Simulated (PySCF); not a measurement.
C3H3N2, charge -1, singlet, at a GFN2-xTB geometry (a state made from the parent by changing its charge) (in this run its highest filled SCF level lies above zero, so its values depend strongly on the basis, on diffuse functions most of all); PySCF with TPSS/6-31G**.

Input for PySCF:
```python
from pyscf import gto, scf, dft

mol = gto.Mole()
mol.atom = '''
    C    -0.98064296   -0.44169372    0.33910862
    C    -0.78671266    0.71385808   -0.37846853
    N     0.54588291    0.89431659   -0.58365786
    C     1.07915436   -0.16618464    0.02403332
    N     0.22576324   -1.01314642    0.60084281
    H    -1.90558721   -0.89219903    0.67960034
    H    -1.51764997    1.41936128   -0.75583757
    H     2.15092169   -0.33123172    0.04790212
'''
mol.basis = '6-31g**'
mol.charge = -1
mol.verbose = 5
mol.build()

mf = dft.RKS(mol)
mf.xc = 'tpss'
mf.kernel()
```

Output, abridged:

```
PySCF version 2.14.0

[INPUT] verbose = 5
[INPUT] max_memory = 4000
[INPUT] num. atoms = 8
[INPUT] num. electrons = 36
[INPUT] charge = -1
[INPUT] spin (= nelec alpha-beta = 2S) = 0
[INPUT] symmetry False subgroup None
[INPUT] Mole.unit = angstrom
[INPUT] Symbol           X                Y                Z      unit          X                Y                Z       unit  Magmom
[...]
[INPUT] ---------------- BASIS SET ----------------
[INPUT] l, kappa, [nprim/nctr], expnt,             c_1 c_2 ...
[INPUT] C
[...]
                                457.36951         0.0140373
                                103.94869         0.0688426
                                29.210155         0.2321844
                                9.286663          0.4679413
                                3.163927          0.362312
[...]
                                1.8812885         -0.1608542
                                0.5442493         1.1434564
[...]
                                1.8812885         0.316424
                                0.5442493         0.7443083
[...]
[INPUT] H
[...]
                                2.8253937         0.23472695
                                0.6401217         0.81375733
[...]
[INPUT] N
[...]
                                627.4579          0.013995
                                142.9021          0.068587
                                40.23433          0.232241
                                12.82021          0.46907
                                4.390437          0.360455
[...]
                                2.71628           -0.169118
                                0.772218          1.145852
[...]
                                2.71628           0.323907
                                0.772218          0.740895
[...]
nuclear repulsion = 154.73230178466
number of shells = 39
number of NR pGTOs = 156
number of NR cGTOs = 85
basis = 6-31g**
ecp = {}

******** <class 'pyscf.dft.rks.RKS'> ********
method = RKS
initial guess = minao
damping factor = 0
level_shift factor = 0
DIIS = <class 'pyscf.scf.diis.CDIIS'>
diis_start_cycle = 1
diis_space = 8
diis_damp = 0
SCF conv_tol = 1e-09
SCF conv_tol_grad = None
SCF max_cycles = 50
direct_scf = True
direct_scf_tol = 1e-13
XC library pyscf.dft.libxc version 7.1.2
    S. Lehtola, C. Steigemann, M. J. T. Oliveira, and M. A. L. Marques,  SoftwareX 7, 1–5 (2018)
XC functionals = tpss
    J. Tao, J. P. Perdew, V. N. Staroverov, and G. E. Scuseria,  Phys. Rev. Lett. 91, 146401 (2003)
[...]
  1.69225502e+00  1.69907790e+00  1.73452022e+00  1.74846945e+00
  1.81241957e+00  2.09036402e+00  2.09037540e+00  2.11778624e+00
  2.19851139e+00  2.21456924e+00  2.27761290e+00  2.34850797e+00
  2.37610381e+00  2.44022028e+00  2.48526388e+00  2.54114043e+00
  2.64756482e+00  2.66102335e+00  2.69261925e+00  2.72434501e+00
  2.74230121e+00  2.81515691e+00  2.83876416e+00  2.88223483e+00
  2.93633810e+00  2.95085546e+00  2.97117259e+00  3.17012712e+00
  3.31199525e+00  3.35970781e+00  3.50069311e+00  3.74233720e+00
  3.97888642e+00]
nelec by numeric integration = 36.00000292470208
E1 = -619.5447589262973  E2 = 239.14460591529763  Ecoul = 270.7384243863003  Exc = -31.593818471002706
cycle= 9 E= -225.66785122634  delta_E= -1.46e-10  |g|= 5.61e-06  |ddm|= 4.22e-05
[...]
  mo_energy =
[-1.38530521e+01 -1.38530369e+01 -9.78523694e+00 -9.77074813e+00
 -9.77033878e+00 -6.76843525e-01 -5.29369243e-01 -4.30691277e-01
 -2.91763708e-01 -2.85509155e-01 -2.15407107e-01 -1.37967292e-01
 -1.31848125e-01 -1.20488232e-01 -1.79290504e-02  1.13038006e-02
  2.27686253e-02  4.22593140e-02  2.71270401e-01  2.72067523e-01
  3.09473511e-01  3.31788514e-01  3.40847928e-01  4.30415147e-01
  4.58534582e-01  5.25011503e-01  5.51255754e-01  6.65127796e-01
  7.27871193e-01  7.43818472e-01  7.87927067e-01  8.24760995e-01
  8.26740194e-01  8.40328295e-01  8.57265386e-01  8.84555382e-01
  9.16384984e-01  9.78647055e-01  1.00555834e+00  1.00889110e+00
  1.01136368e+00  1.01573778e+00  1.03146947e+00  1.08318811e+00
  1.13440929e+00  1.20515437e+00  1.23774450e+00  1.39866331e+00
  1.47962119e+00  1.49650033e+00  1.57383733e+00  1.58398979e+00
  1.69225548e+00  1.69907860e+00  1.73452071e+00  1.74846999e+00
  1.81241982e+00  2.09036461e+00  2.09037578e+00  2.11778602e+00
  2.19851207e+00  2.21456928e+00  2.27761261e+00  2.34850785e+00
  2.37610468e+00  2.44022042e+00  2.48526434e+00  2.54114107e+00
  2.64756420e+00  2.66102337e+00  2.69261937e+00  2.72434517e+00
  2.74230157e+00  2.81515752e+00  2.83876478e+00  2.88223503e+00
  2.93633775e+00  2.95085571e+00  2.97117330e+00  3.17012767e+00
  3.31199578e+00  3.35970768e+00  3.50069249e+00  3.74233789e+00
  3.97888609e+00]
nelec by numeric integration = 36.000002924695124
E1 = -619.5447296975802  E2 = 239.1445766865879  Ecoul = 270.73839286005045  Exc = -31.593816173462567
Extra cycle  E= -225.667851226332  delta_E= 7.33e-12  |g|= 7.26e-06  |ddm|= 1.54e-05
converged SCF energy = -225.667851226332
```
